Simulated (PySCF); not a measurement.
¹⁵N chemical shifts

Isolated molecule, equivalent nuclei averaged, non-relativistic Hamiltonian, one conformer. Geometry: GFN2-xTB; PBE0/pcSseg-1 with gauge-including orbitals; PySCF.

Shieldings were converted by a linear fit to measured shifts: ¹⁵N: δ = -148.07 − 0.921σ (rms 6.3 ppm, 71 shifts vs CH3NO2, solution or neat liquid). Occasional misses reach two or three times the rms, and more in compound classes unlike the fitted ones.

Give the ¹⁵N shifts of `CC(C)=N/N=C\C(C)(C)C`, `CC/C=N/N=C(CC)CC`, `C=CN(C)N1CCCCC1`, `CC(C)=N/N=C(/C)C(C)C`, `C[C@@H]1CCCN(C2CC2)N1`, `CN(C)N=C1CCCCC1`.

Answers


```tsv
compound	environment	δ (ppm)
[CH3:1][C:2]([CH3:3])=[N:4]/[N:5]=[CH:6]\[C:7]([CH3:8])([CH3:9])[CH3:10]	N5: imine nitrogen	-38.6
[CH3:1][C:2]([CH3:3])=[N:4]/[N:5]=[CH:6]\[C:7]([CH3:8])([CH3:9])[CH3:10]	N4: imine nitrogen	-44.6
[CH3:1][CH2:2]/[CH:3]=[N:4]/[N:5]=[C:6]([CH2:7][CH3:8])[CH2:9][CH3:10]	N4: imine nitrogen	-34.3
[CH3:1][CH2:2]/[CH:3]=[N:4]/[N:5]=[C:6]([CH2:7][CH3:8])[CH2:9][CH3:10]	N5: imine nitrogen	-42.8
[CH2:1]=[CH:2][N:3]([CH3:4])[N:5]1[CH2:6][CH2:7][CH2:8][CH2:9][CH2:10]1	N3: nitrogen bonded to O or N	-269.2
[CH2:1]=[CH:2][N:3]([CH3:4])[N:5]1[CH2:6][CH2:7][CH2:8][CH2:9][CH2:10]1	N5: nitrogen bonded to O or N	-284.6
[CH3:1][C:2]([CH3:3])=[N:4]/[N:5]=[C:6](/[CH3:7])[CH:8]([CH3:9])[CH3:10]	N4: imine nitrogen	-39.6
[CH3:1][C:2]([CH3:3])=[N:4]/[N:5]=[C:6](/[CH3:7])[CH:8]([CH3:9])[CH3:10]	N5: imine nitrogen	-44.0
[CH3:1][C@@H:2]1[CH2:3][CH2:4][CH2:5][N:6]([CH:7]2[CH2:8][CH2:9]2)[NH:10]1	N10: nitrogen bonded to O or N	-283.1
[CH3:1][C@@H:2]1[CH2:3][CH2:4][CH2:5][N:6]([CH:7]2[CH2:8][CH2:9]2)[NH:10]1	N6: nitrogen bonded to O or N	-300.9
[CH3:1][N:2]([CH3:3])[N:4]=[C:5]1[CH2:6][CH2:7][CH2:8][CH2:9][CH2:10]1	N4: imine nitrogen	-57.5
[CH3:1][N:2]([CH3:3])[N:4]=[C:5]1[CH2:6][CH2:7][CH2:8][CH2:9][CH2:10]1	N2: nitrogen bonded to O or N	-289.8
```

Run times: 6 timed runs behind this (PBE0/pcSseg-1 NMR shielding; inputs of 26 atoms) needed 59 s to 3.4 min of wall time each (median 2.8 min), on one thread of Arm Neoverse N1 or Arm Neoverse V2 (where recorded). Some hosts were shared with other jobs, which can slow a run.
